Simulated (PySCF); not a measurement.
C₂H₄BClO₂Si, SMILES OB(O)C#C[SiH2]Cl.

The structure is a stationary point at PBE0-D3(BJ)/def2-SVP. This is a generated structure with no PubChem entry under its InChIKey; it may be hypothetical. The values are those of a single conformer.

Two levels are set side by side: PBE/def2-TZVP (PySCF) and M06-2X/def2-TZVP (PySCF). Same geometry, gas phase. Differences are taken from unrounded values.

```csv
quantity,PBE
orbital gap (eV),5.14
highest occupied level (eV),-7.37
lowest empty level (eV),-2.22
dipole moment (D),1.68
mean polarisability (bohr³),84.5
```

Problem. These are the PBE values. What does M06-2X give? (Estimate from the structure and the level; the computed values follow.)

Solution. 
| quantity | M06-2X | PBE minus M06-2X |
|---|---|---|
| orbital gap (eV) | 9.41 | -4.27 |
| highest occupied level (eV) | -9.88 | 2.51 |
| lowest empty level (eV) | -0.47 | -1.76 |
| dipole moment (D) | 2.10 | -0.43 |
| mean polarisability (bohr³) | 78.5 | 5.9 |

PBE's occupied levels lie high since its potential decays too fast outside the molecule; exact exchange lowers them and widens the gap. PBE's more diffuse valence density responds more strongly to a field. Differences between two approximate levels are no errors against the true value.

Rough cost on one machine, each run with all the roots and properties that it gave: M06-2X against PBE about 3 times.
